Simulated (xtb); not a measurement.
C4H2F3O2 (SMILES O=C(C=[C]O)C(F)(F)F), doublet, at a GFN2-xTB geometry. Base run: GFN1-xTB (xtb).

xtb was given this input:
```
$ xtb mol.xyz --gfn 1 --chrg 0 --uhf 1 --json

# file mol.xyz
11

O      0.82789346     1.23179624     0.36035721
C      0.28479060     0.17548767     0.04107469
C      0.94444449    -1.00447552    -0.38586818
C      2.30150257    -0.89639379    -0.42666776
O      3.00283525     0.10472525    -0.13516509
C     -1.25906103     0.06198459     0.09139805
F     -1.63968948    -0.90302803     0.93919210
F     -1.75514222    -0.25781263    -1.11120989
F     -1.83737272     1.19220159     0.47950405
H      0.40015599    -1.89020288    -0.64832010
H      2.41379458     0.89616470     0.15978629
```

Each row names what was changed in the base input (with any setting that the change needs).

| change | ΔE vs base (kcal/mol) | SCF cycles | dipole (D) |
|---|---|---|---|
| base | 0.000 | 10 | 1.87 |
| charge = 1; multiplicity = 1 | 338.1 | 12 | - |
| charge = 2; multiplicity = 2 | 877.4 | 18 | - |
| charge = 0; multiplicity = 6 | 266.9 | 11 | 1.89 |
| charge = 0; multiplicity = 4 | 91.7 | 14 | 2.91 |
| charge = -1; multiplicity = 1 | -165.2 | 10 | - |
| charge = 1; multiplicity = 3 | 384.4 | 15 | - |

All states are at the same geometry, so the differences are vertical. In GFN-xTB differences between charges lack an empirical shift and aren't ionisation energies, and spin states lack spin polarisation.
